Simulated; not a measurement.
Series SiEt2X2: r2SCAN-D4/def2-TZVP single points on relaxed structures, gas phase. Binding counts from free atoms in the multiplicity of their measured ground term, without zero-point energy. The structures are stationary points that may keep the symmetry of their start.

```
                  species  atoms    state            geometry  HOMO (eV)  LUMO (eV)  gap (eV)  binding per atom (eV)  point group (within 0.1 Å)
      SiEt2F2 (C4H10F2Si)     17  singlet    PBE0-D4/def2-SVP      -7.24       0.63      7.88                   4.19                           –
  SiEt2(OEt)2 (C8H20O2Si)     31  singlet     PBE-D4/def2-SVP      -6.21       0.66      6.86                   4.14                           –
SiEt2(OtBu)2 (C12H28O2Si)     43  singlet  r2SCAN-D4/def2-SVP      -6.05       0.59      6.64                   4.19                           –
```

The gap (eV) runs from 6.64 (SiEt2(OtBu)2) to 7.88 (SiEt2F2).

Timing: 12 of the runs behind this took 3.3 to 76 s of wall time each (median 14 s), on 2 to 4 threads of AMD EPYC 7R13 or Intel Xeon at 2.5 GHz, plus one NVIDIA H100 GPU for 8 of the runs. Shared hosts and GPUs; development build.
